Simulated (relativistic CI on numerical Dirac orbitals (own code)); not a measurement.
**Calculated levels, Rf⁶⁺**

Calculated at this level of theory: Dirac-Coulomb-Breit CI, separate exchange-only KLI orbitals for each configuration, model QED (radiative potential, 1s self-energy scaled to tabulated hydrogen-like ionisation energies), unscaled Slater integrals (own radial code, finite nucleus).

CI space (outside the closed core [Xe] 4f14): 5d¹⁰5f¹²6s²6p⁶, 5d¹⁰5f¹⁴6s²6p⁴, 5d¹⁰5f¹³6s²6p⁵, 5d¹⁰5f¹²6s²6p⁵6d, 5d¹⁰5f¹¹6s²6p⁶6d, 5d¹⁰5f¹¹6s²6p⁶7s, 5d¹⁰5f¹³6s²6p⁴6d, 5d¹⁰5f¹²6s²6p⁵6f, 5d¹⁰5f¹¹6s²6p⁶7p, 5d¹⁰5f¹²6s6p⁶6d, 5d¹⁰5f¹⁴6p⁶, 5d¹⁰5f¹⁴6s6p⁵, 5d¹⁰5f¹³6s6p⁶, 5d¹⁰5f¹³6s²6p⁴7s, 5d¹⁰5f¹²6s²6p⁴7s², 5d⁹5f¹³6s²6p⁶. Levels of other configurations are missing.

The lowest level is 5d¹⁰5f¹²6s²6p⁶ ³H6, with 97 % of that term; Hund's rules for 5d¹⁰5f¹²6s²6p⁶ give ³H with J = 6, in agreement.

| No. | Configuration | Term | J | E (eV) | % | Next component (%) |
| --- | --- | --- | --- | --- | --- | --- |
| 1 | 5d¹⁰5f¹²6s²6p⁶ | ³H | 6 | 0.0000 | 97 | 3 ¹I |
| 2 | 5d¹⁰5f¹²6s²6p⁶ | ³F | 4 | 0.5073 | 59 | 35 ¹G |
| 3 | 5d¹⁰5f¹²6s²6p⁶ | ¹D | 2 | 2.3085 | 49 | 35 ³F |
| 4 | 5d¹⁰5f¹²6s²6p⁶ | ³H | 5 | 2.7752 | 100 |  |
| 5 | 5d¹⁰5f¹²6s²6p⁶ | ³F | 4 | 3.3659 | 35 | 32 ³H |
| 6 | 5d¹⁰5f¹²6s²6p⁶ | ³F | 3 | 3.5286 | 99 | 1 5d¹⁰5f¹³6s²6p⁵ ³F |
| 7 | 5d¹⁰5f¹²6s²6p⁶ | ³P | 0 | 5.2975 | 76 | 23 ¹S |
| 8 | 5d¹⁰5f¹²6s²6p⁶ | ³P | 2 | 5.3018 | 54 | 43 ³F |
| 9 | 5d¹⁰5f¹²6s²6p⁶ | ³H | 4 | 6.0438 | 63 | 31 ¹G |
| 10 | 5d¹⁰5f¹²6s²6p⁶ | ¹I | 6 | 6.1082 | 97 | 3 ³H |
| 11 | 5d¹⁰5f¹²6s²6p⁶ | ³P | 1 | 6.5738 | 100 |  |
| 12 | 5d¹⁰5f¹²6s²6p⁶ | ¹D | 2 | 7.9588 | 45 | 30 ³P |
| 13 | 5d¹⁰5f¹³6s²6p⁵ | ¹F | 3 | 8.3717 | 54 | 33 ³D |
| 14 | 5d¹⁰5f¹³6s²6p⁵ | ³F | 4 | 8.4638 | 77 | 12 ³G |
| 15 | 5d¹⁰5f¹³6s²6p⁵ | ³G | 5 | 8.6589 | 100 |  |
| 16 | 5d¹⁰5f¹³6s²6p⁵ | ¹D | 2 | 10.4850 | 52 | 34 ³D |
| 17 | 5d¹⁰5f¹³6s²6p⁵ | ³F | 3 | 10.9645 | 57 | 19 ³G |
| 18 | 5d¹⁰5f¹³6s²6p⁵ | ³F | 2 | 11.8024 | 52 | 42 ³D |
| 19 | 5d¹⁰5f¹²6s²6p⁶ | ¹S | 0 | 12.4677 | 73 | 24 ³P |
| 20 | 5d¹⁰5f¹³6s²6p⁵ | ³G | 4 | 12.7435 | 50 | 49 ¹G |
| 21 | 5d¹⁰5f¹³6s²6p⁵ | ³D | 1 | 12.7627 | 100 |  |
| 22 | 5d¹⁰5f¹⁴6s²6p⁴ | ³P | 2 | 18.6036 | 70 | 28 ¹D |
| 23 | 5d¹⁰5f¹⁴6s²6p⁴ | ¹S | 0 | 21.5697 | 58 | 38 ³P |
| 24 | 5f¹¹(4I°)6d | ⁵G° | 6 | 26.4879 | 60 | 17 ⁵H° |
| 25 | 5f¹¹(4I°)6d | ⁵H° | 7 | 26.8507 | 58 | 17 ³I° |
| 26 | 5f¹¹(4I°)6d | ³L° | 9 | 27.2343 | 47 | 25 ⁵L° |
| 27 | 5f¹¹(4I°)6d | ⁵I° | 8 | 27.4581 | 32 | 28 ³K° |
| 28 | 5f¹¹(2G°)6d | ³F° | 4 | 27.8396 | 28 | 22 ⁵D° |
| 29 | 5f¹¹(4F°)6d | ⁵G° | 5 | 28.3204 | 25 | 21 ³H° |
| 30 | 5f¹¹(2G°)6d | ³F° | 3 | 28.3798 | 24 | 22 ³D° |

Energies count from the lowest computed level; ° marks odd parity. Percentages are summed over parent terms; the parents shown are those of the largest component, closed shells are left out there.

The mean weight of the leading LS term, summed over parents, in these 30 levels is 63 %, and that of the leading jj configuration (from the same eigenvectors) 92 %, so jj coupling describes them better and the LS labels are nominal.

At this charge configurations can still be misplaced by up to about 7 % of their energy. Terms inside the open d or f shell come out 10 to 20 % too wide with unscaled integrals. Levels and lines within the n = 5 or 6 shells can be off by up to 10 % or somewhat more, and those that change n by about 2 %, since core polarisation is missing. Levels that differ in their count of f electrons can be misplaced by several ten thousand cm⁻¹, since the correlation energy of f electrons is missing or only estimated; rates across such gaps can be off by orders of magnitude.

LS names give the leading component of a level, which can be under half, so a name can repeat, a term be missing and a line seem to break the LS rules.

The run behind this needed 2.5 s (wall time) on one thread (processor not recorded).
